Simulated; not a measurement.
One start relaxed at several levels (unnamed code in def2-TZVP with def2 ECPs; the program runs unrestricted): [SbF5]+, multiplicity 4.

```xyz
6

Sb    -0.0096     0.0143     0.0338
F      1.2877    -0.7893     1.1805
F     -1.2615     0.7552    -1.1528
F      0.2330     1.6629     0.8518
F      1.0817    -0.4381    -1.4986
F     -1.3313    -1.2051     0.5852
```
Charge +1, spin multiplicity 4.

Bonds are judged by distance (1.2 times the sum of covalent radii, 1.32 for bridging hydrogen, 1.5 where pieces are held stiffly; atoms across a flat four-ring of two O, N, S or halogen bridges, and doubly bridged s-block atoms, are not joined).

The multiplicity alone is fixed; the levels may sit in different spatial states.

```csv
level,first stationary point,lowering from it (kcal/mol),final structure,point group,F–Sb bonds (Å),lowest mode (cm⁻¹),"rough cost (core-s, shared machine)"
PBE,minimum,0.0,"same bonds, five-coordinate with largest angles of 153° and 143°",C1,1.895 to 2.102,66,300
r2SCAN,minimum,0.0,"same bonds, five-coordinate with largest angles of 154° and 143°",Cs,1.834 to 2.109,66,600
B3LYP (VWN5),minimum,0.0,"complex of F4Sb + F (closest contact Sb···F 2.7 Å, total charge +1)",C1,1.854 to 2.131,25,1000
PBE0,minimum,0.0,"complex of F4Sb + F (closest contact Sb···F 2.7 Å, total charge +1)",C1,1.836 to 2.137,31,2000
```

Spin–orbit coupling is left out, which matters for heavy atoms.
PBE: At this level the state lies 67.7 kcal/mol above the end found at multiplicity 2.
PBE, B3LYP (VWN5), PBE0: At the end point <S²> = 3.76.
r2SCAN, B3LYP (VWN5): At this level the state lies 74.1 kcal/mol above the end found at multiplicity 2.
r2SCAN: At the end point <S²> = 3.77.
B3LYP (VWN5), PBE0: Which piece holds the charge and spin is not read from the run.
PBE0: At this level the state lies 79.3 kcal/mol above the end found at multiplicity 2.
